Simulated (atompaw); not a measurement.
**LDA (PW92) PAW (atompaw) dataset for thallium (Tl), scalar-relativistic all-electron reference.**

* Element: thallium (Tl)
* Generator: atompaw 4.2.0.5
* Type: PAW
* Functional: LDA (PW92)
* Relativity: scalar-relativistic
* Frozen core: [Kr] 4d10 4f14 5s2
* Valence charge: 19
* Reference configuration: 5p6 5d10 6s2 6p1
* Partial waves: 6s (bound): rc 1.95 bohr; 6s channel at 0.05 Ry: rc 1.95 bohr; 5p (bound): rc 1.55 bohr; 6p (bound): rc 1.90 bohr; 5d (bound): rc 1.95 bohr; 5d channel at 0.8 Ry: rc 1.95 bohr
* Local potential: bessel scheme, radius 1.70 bohr
* Core correction: smooth core density matched at 1.60 bohr
* Augmentation charge: sinc compensation charge, radius 1.50 bohr; PAW radius 1.95 bohr; waves and projectors: custom rrkj gramschmidtortho

Does the generator finish with these settings?

Yes, a potential is produced.

Estimate the cutoffs (Ry, on a coarse ladder) from which the occupation-weighted sum of valence levels, in a spherical-Bessel basis at the reference potential, stays within 10 and 1 mRy of its value at 400 Ry.

45 Ry and 70 Ry.

Does the potential have ghost states?

No extra level below or beside the all-electron valence levels (s, p, d, f tested). The logarithmic derivative shows an extra or strongly shifted pseudo pole above the reference energy (s near 1.18 Ry).

Is the overlap operator S = 1 + Σ q|β⟩⟨β| positive definite (Bessel basis up to 400 Ry)?

Yes: its lowest eigenvalue is 0.21 (d channel).

Which valence shell sets the plane-wave cutoff?

5p: its level needs 50 Ry to come within 1 mRy, against 30 Ry for 5d.

Timing: the atompaw run behind this needed 9.8 s (wall time) on one thread (processor not recorded).
